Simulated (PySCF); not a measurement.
C4H9Te, charge +1, singlet, geometry from GFN2-xTB (a state made from the parent by changing its charge) (core potentials on Te). Base run: PySCF with B3LYP/def2-SVP.

Input for PySCF:
```python
from pyscf import gto, scf, dft

mol = gto.Mole()
mol.atom = '''
    C    -1.21496857    1.15570888   -1.63644689
    C    -0.71599883   -0.14097393   -1.06652327
    C     0.65826560   -0.57857170   -1.50768188
    C    -1.75450443   -1.22049247   -0.96014708
    Te    0.48207736    0.13130616    0.84593827
    H    -2.08176034    1.52024011   -1.08859853
    H    -1.53424090    0.98774796   -2.66612809
    H    -0.44707509    1.92869636   -1.64115046
    H     1.46570108   -0.52179477   -0.66404152
    H     0.69586907   -1.63400017   -1.77949510
    H     1.08461536    0.07810005   -2.26678253
    H    -2.62602512   -0.87678817   -0.40637109
    H    -1.36699880   -2.12279332   -0.48804040
    H    -2.09487037   -1.48135303   -1.96338776
'''
mol.basis = 'def2-svp'
mol.ecp = {'Te': 'def2-svp'}
mol.charge = 1
mol.verbose = 4
mol.build()

mf = dft.RKS(mol)
mf.xc = 'b3lyp'
mf.kernel()
```

Each row names what was changed in the base input (with any setting that the change needs).

```
change                                                                                                                  ΔE vs base (mEh)  fitting functions        outcome
----------------------------------------------------------------------------------------------------------------------  ----------------  -----------------  -------------
base                                                                                                                               0.000                  -      converged
auxbasis = even-tempered beta=2.0                                                                                                 -0.153                925      converged
auxbasis = def2-tzvp-ri                                                                                                                -                  -  input refused
auxbasis = even-tempered beta=1.6                                                                                                  0.007               1389      converged
exchange = seminumerical (SGX) (with mf = sgx.sgx_fit(mf, auxbasis='def2-universal-jfit'); with mf.with_df.dfj = True)            -0.345                353      converged
auxbasis = cc-pvdz-jkfit                                                                                                               -                  -  input refused
auxbasis = cc-pvtz-ri                                                                                                                  -                  -  input refused
auxbasis = cc-pvtz-jkfit                                                                                                               -                  -  input refused
auxbasis = even-tempered beta=3.0                                                                                                -58.056                627      converged
auxbasis = def2-universal-jkfit                                                                                                   -0.094                680      converged
```

A fitting set is made for a task (jfit for Coulomb, jkfit for Coulomb and exchange, ri for correlation) and for a family of orbital bases.

- auxbasis = def2-tzvp-ri: ended with `pyscf.lib.exceptions.BasisNotFoundError: Basis set not found for Te in def2-tzvp-ri`
- auxbasis = cc-pvdz-jkfit: ended with `pyscf.lib.exceptions.BasisNotFoundError: Basis set not found for Te in cc-pvdz-jkfit`
- auxbasis = cc-pvtz-ri: ended with `pyscf.lib.exceptions.BasisNotFoundError: Basis set not found for Te in cc-pvtz-ri`
